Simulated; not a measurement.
Values are calculated unless marked as measured or tabulated.
Problem. The mean radii <r> (bohr) of the occupied orbitals of an atom or ion are listed with their occupations. Level of theory: non-relativistic Kohn-Sham, r2SCAN, spin-polarised, spherical densities, point nucleus; meta-GGA in the generalised Kohn-Sham scheme (a radial shooting solver on a logarithmic mesh with Libxc functionals).

| orbital | occ. | <r> |
|---|---|---|
| 1s | 2 | 0.01453 |
| 2s | 2 | 0.06052 |
| 2p | 6 | 0.05097 |
| 3s | 2 | 0.1492 |
| 3p | 6 | 0.1411 |
| 3d | 10 | 0.1217 |
| 4s | 2 | 0.3111 |
| 4p | 6 | 0.3088 |
| 4d | 10 | 0.3013 |
| 4f | 14 | 0.2814 |
| 5s | 2 | 0.6238 |
| 5p | 6 | 0.6433 |
| 5d | 10 | 0.6939 |
| 6s | 2 | 1.389 |
| 5f | 14 | 0.8773 |
| 6p | 6 | 1.536 |
| 7s | 2 | 3.358 |

Name the element and its charge. Open shells, if any, are filled with parallel spins first.

Solution. Z = 104, rutherfordium, charge +2: Rf2+ in [Rn] 5f14 7s2. The 1s radius gives Z: for a bare nucleus <r> = 1.5/Z, 0.01442 bohr for Z = 104, and screening makes it slightly larger (0.01453 here). The occupations add up to 102, and the charge is Z minus that.

Cost: the run behind this took 0.28 s (wall time) on one thread (processor not recorded).
